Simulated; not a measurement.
Reaction (substitution at a C–Al bond): `C=[C]([AlH2])S` + NH₃ → `C=C(N)S` + `[AlH3]`

Program: an electronic-structure code. Geometries: PBE0-D4/def2-TZVP. ΔE: electronic, gas phase. CBS: MP2 limit from def2 TZ/QZ plus the TZ coupled-cluster correction, frozen cores. This one scheme is used for every species. DFT in def2-TZVPP. B3LYP here is the variant with VWN-RPA as its local correlation; programs differ in this. HSE06 is defined as in plane-wave codes. Each species was taken in one conformer, which may not be the lowest.

`C=[C]([AlH2])S`:

Z-matrix (Å, degrees):
```
C
C 1 1.340
H 1 1.086 2 120.3
H 1 1.089 2 123.6 3 180.0
Al 2 1.942 1 118.3 3 -0.1
S 2 1.757 1 120.0 3 180.0
H 5 1.584 2 118.0 1 0.2
H 5 1.587 2 118.7 1 -179.8
H 6 1.342 2 97.6 1 180.0
```

NH₃:

Z-matrix (Å, degrees):
```
N
H 1 1.013
H 1 1.013 2 107.1
H 1 1.013 2 107.1 3 -114.5
```

`C=C(N)S`:

Z-matrix (Å, degrees):
```
C
C 1 1.335
H 1 1.084 2 120.3
H 1 1.080 2 121.7 3 178.1
N 2 1.384 1 125.4 3 -8.3
S 2 1.770 1 124.1 3 176.6
H 5 1.008 2 115.2 1 139.0
H 5 1.008 2 114.5 1 5.4
H 6 1.340 2 95.9 1 -27.6
```

`[AlH3]`:

```xyz
4

Al    0.000    0.000    0.000
H     0.981    0.716   -1.020
H    -1.546   -0.116   -0.335
H     0.565   -0.600    1.355
```

```json
{"level": "LDA (SPW92)", "ΔE (kJ/mol)": "45.0", "difference from CCSD(T)/CBS": "-24.9"}
{"level": "PBE-D4", "ΔE (kJ/mol)": "58.6", "difference from CCSD(T)/CBS": "-11.3"}
{"level": "revPBE-D4", "ΔE (kJ/mol)": "56.1", "difference from CCSD(T)/CBS": "-13.8"}
{"level": "BLYP-D4", "ΔE (kJ/mol)": "60.0", "difference from CCSD(T)/CBS": "-9.9"}
{"level": "r2SCAN-D4", "ΔE (kJ/mol)": "60.6", "difference from CCSD(T)/CBS": "-9.3"}
{"level": "B97M-V", "ΔE (kJ/mol)": "53.7", "difference from CCSD(T)/CBS": "-16.2"}
{"level": "PBE0-D4", "ΔE (kJ/mol)": "58.7", "difference from CCSD(T)/CBS": "-11.2"}
{"level": "B3LYP-D4", "ΔE (kJ/mol)": "60.2", "difference from CCSD(T)/CBS": "-9.7"}
{"level": "r2SCANh-D4", "ΔE (kJ/mol)": "60.7", "difference from CCSD(T)/CBS": "-9.2"}
{"level": "r2SCAN0-D4", "ΔE (kJ/mol)": "60.5", "difference from CCSD(T)/CBS": "-9.4"}
{"level": "HSE06-D4", "ΔE (kJ/mol)": "59.0", "difference from CCSD(T)/CBS": "-10.9"}
{"level": "BHLYP-D4", "ΔE (kJ/mol)": "61.3", "difference from CCSD(T)/CBS": "-8.6"}
{"level": "CAM-B3LYP-D4", "ΔE (kJ/mol)": "55.3", "difference from CCSD(T)/CBS": "-14.6"}
{"level": "ωB97X-V", "ΔE (kJ/mol)": "56.5", "difference from CCSD(T)/CBS": "-13.4"}
{"level": "ωB97M-V", "ΔE (kJ/mol)": "61.5", "difference from CCSD(T)/CBS": "-8.4"}
{"level": "B2PLYP", "ΔE (kJ/mol)": "62.5", "difference from CCSD(T)/CBS": "-7.4"}
{"level": "PBE-QIDH", "ΔE (kJ/mol)": "61.6", "difference from CCSD(T)/CBS": "-8.3"}
{"level": "PBE", "ΔE (kJ/mol)": "57.6", "difference from CCSD(T)/CBS": "-12.3"}
{"level": "revPBE", "ΔE (kJ/mol)": "60.4", "difference from CCSD(T)/CBS": "-9.5"}
{"level": "BLYP", "ΔE (kJ/mol)": "59.1", "difference from CCSD(T)/CBS": "-10.8"}
{"level": "r2SCAN", "ΔE (kJ/mol)": "60.4", "difference from CCSD(T)/CBS": "-9.5"}
{"level": "PBE0", "ΔE (kJ/mol)": "57.6", "difference from CCSD(T)/CBS": "-12.3"}
{"level": "B3LYP", "ΔE (kJ/mol)": "58.4", "difference from CCSD(T)/CBS": "-11.5"}
{"level": "r2SCAN0", "ΔE (kJ/mol)": "60.2", "difference from CCSD(T)/CBS": "-9.7"}
{"level": "HSE06", "ΔE (kJ/mol)": "57.9", "difference from CCSD(T)/CBS": "-12.0"}
{"level": "CAM-B3LYP", "ΔE (kJ/mol)": "54.0", "difference from CCSD(T)/CBS": "-15.9"}
{"level": "LC-ωPBE", "ΔE (kJ/mol)": "54.4", "difference from CCSD(T)/CBS": "-15.5"}
{"level": "RPA@PBE/def2-TZVPP", "ΔE (kJ/mol)": "63.7", "difference from CCSD(T)/CBS": "-6.2"}
{"level": "HF/def2-SVP", "ΔE (kJ/mol)": "42.5", "difference from CCSD(T)/CBS": "-27.4"}
{"level": "MP2/def2-SVP", "ΔE (kJ/mol)": "45.5", "difference from CCSD(T)/CBS": "-24.4"}
{"level": "CCSD/def2-SVP", "ΔE (kJ/mol)": "45.2", "difference from CCSD(T)/CBS": "-24.7"}
{"level": "HF/def2-TZVPP", "ΔE (kJ/mol)": "55.7", "difference from CCSD(T)/CBS": "-14.2"}
{"level": "SCS-MP2/def2-TZVPP", "ΔE (kJ/mol)": "65.3", "difference from CCSD(T)/CBS": "-4.6"}
{"level": "CCSD/def2-TZVPP", "ΔE (kJ/mol)": "65.5", "difference from CCSD(T)/CBS": "-4.4"}
{"level": "CCSD(T)/def2-TZVPP", "ΔE (kJ/mol)": "67.0", "difference from CCSD(T)/CBS": "-2.9"}
{"level": "HF/def2-QZVPP", "ΔE (kJ/mol)": "56.5", "difference from CCSD(T)/CBS": "-13.4"}
{"level": "MP2/def2-QZVPP", "ΔE (kJ/mol)": "70.0", "difference from CCSD(T)/CBS": "0.1"}
{"level": "SCS-MP2/def2-QZVPP", "ΔE (kJ/mol)": "67.3", "difference from CCSD(T)/CBS": "-2.6"}
{"level": "HF/CBS(def2)", "ΔE (kJ/mol)": "56.6", "difference from CCSD(T)/CBS": "-13.3"}
{"level": "MP2/CBS(def2)", "ΔE (kJ/mol)": "71.0", "difference from CCSD(T)/CBS": "1.1"}
{"level": "CCSD(T)/CBS", "ΔE (kJ/mol)": "69.9", "difference from CCSD(T)/CBS": "0"}
```

Largest T1 diagnostic among the species: 0.012.

At CCSD(T), def2-SVP lies −24.3 kJ/mol from the extrapolated value and def2-TZVPP −2.9 kJ/mol. Leaving LDA and LC-ωPBE aside and taking each functional with its dispersion term where it has one, the values spread over 8.9 kJ/mol, from B97M-V to B2PLYP. LDA lies −12.6 kJ/mol from PBE without D4. In def2-TZVPP, CCSD(T) changes the Hartree–Fock value by +11.3 kJ/mol (the triples alone add +1.5 kJ/mol) and MP2 changes it by +12.3 kJ/mol.

CCSD(T)/CBS has its own doubt, a few kJ/mol and more with outer-core shells, so smaller differences from it don't rank the levels.

Wall times of runs on species here (4 to 9 atoms): HSE06-D4/def2-TZVPP single point, 0.4 s; PBE0-D4/def2-TZVPP single point (4 runs), 0.35 to 3.1 s each; B3LYP-D4/def2-TZVPP single point (4 runs), 0.5 to 4.7 s each; r2SCAN-D4/def2-TZVPP single point (4 runs), 0.85 to 5.5 s each; CCSD(T)/def2-QZVPP single point (2 runs), 4.9 to 10 s each; PBE0-D4/def2-TZVP vibrational analysis (4 runs), 6 s to 2 min each. They ran on 2 threads of various AMD EPYC and Arm Neoverse processors (where recorded). Some hosts were shared, so the times are rough. The program was a development build.
